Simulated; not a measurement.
Values are calculated unless marked as measured or tabulated.
Q: The mean radii <r> (bohr) of the occupied orbitals of an atom or ion are listed with their occupations. Code: a radial shooting solver on a logarithmic mesh with Libxc functionals. Model: non-relativistic Kohn-Sham, TPSS, spin-polarised, spherical densities, point nucleus; meta-GGA in the generalised Kohn-Sham scheme.

| orbital | occ. | <r> |
|---|---|---|
| 1s down | 1 | 0.01558 |
| 1s up | 1 | 0.01558 |
| 2s up | 1 | 0.06506 |
| 2s down | 1 | 0.06506 |
| 2p up | 3 | 0.05484 |
| 2p down | 3 | 0.05483 |
| 3s up | 1 | 0.1606 |
| 3s down | 1 | 0.1605 |
| 3p up | 3 | 0.1521 |
| 3p down | 3 | 0.1520 |
| 3d up | 5 | 0.1315 |
| 3d down | 5 | 0.1314 |
| 4s up | 1 | 0.3282 |
| 4s down | 1 | 0.3286 |
| 4p up | 3 | 0.3251 |
| 4p down | 3 | 0.3256 |
| 4d up | 5 | 0.3153 |
| 4d down | 5 | 0.3160 |
| 4f up | 7 | 0.2903 |
| 4f down | 2 | 0.2912 |

Name the element and its charge. Open shells, if any, are filled with parallel spins first.

A: Z = 97, berkelium, charge +42: Bk42+ in [Kr] 4d10 4f9. The 1s radius gives Z: for a bare nucleus <r> = 1.5/Z, 0.01546 bohr for Z = 97, and screening makes it slightly larger (0.01558 here). The occupations add up to 55, and the charge is Z minus that.

Timing: the calculation behind this needed 0.21 s (wall time) on one thread (processor not recorded).
